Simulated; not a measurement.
Results of a calculation; reference values are marked as such.
The zirconium ion Zr2+, configuration [Ar] 3d10 4s2 4p5.75 4d2 5s0.25 (fractional occupations, a model configuration).

Level of theory: Dirac Kohn-Sham, PBEsol, spin-unpolarised, spherical densities, point nucleus; open shells fill j = l - 1/2 first (a radial shooting solver on a logarithmic mesh with Libxc functionals).

Energy parts (eV):
| part | energy |
|---|---|
| total | -97849.259 |
| kinetic | 101113.537 |
| electron-nucleus | -235601.183 |
| Hartree | 39674.993 |
| exchange-correlation | -3036.607 |

Orbitals (lengths in bohr, moments of r in powers of bohr; <r^-3> diverges for s and p1/2; r(90%) holds 90 % of the orbital's charge):
orbital,occ.,eigenvalue (eV),r(90%),<r^-3>,<1/r>,<r>
1s1/2,2,-17822.07,0.0664,-,41.24,0.03708
2s1/2,2,-2483.129,0.251,-,9.336,0.1624
2p1/2,2,-2274.887,0.227,-,9.312,0.1387
2p3/2,4,-2189.112,0.233,2033,8.910,0.1431
3s1/2,2,-420.2773,0.679,-,3.159,0.4586
3p1/2,2,-342.7690,0.690,-,3.055,0.4551
3p3/2,4,-329.1034,0.705,327.8,2.958,0.4656
3d3/2,4,-192.3234,0.725,46.47,2.755,0.4505
3d5/2,6,-189.8257,0.730,44.50,2.730,0.4540
4s1/2,2,-70.2557,1.76,-,1.124,1.209
4p1/2,2,-49.3446,1.98,-,1.004,1.337
4p3/2,3.75,-47.5343,2.03,43.54,0.9777,1.367
4d3/2,2,-18.2665,3.07,3.141,0.6742,1.957
4d5/2,0,-18.1027,3.10,2.998,0.6688,1.971
5s1/2,0.25,-16.4047,4.54,-,0.4121,3.144

The highest occupied level is 5s1/2 at -16.405 eV. The configuration is held as typed, so some empty levels lie below it. The density falls to 0.001 e/bohr^3 at r = 3.80 bohr. Summed over all electrons, <r^2> = 31.97 bohr^2, which gives a Langevin (diamagnetic) susceptibility term of -25.3 x 10^-6 cm^3/mol.

Time and hardware: the calculation behind this took 0.17 s on one thread (processor not recorded).
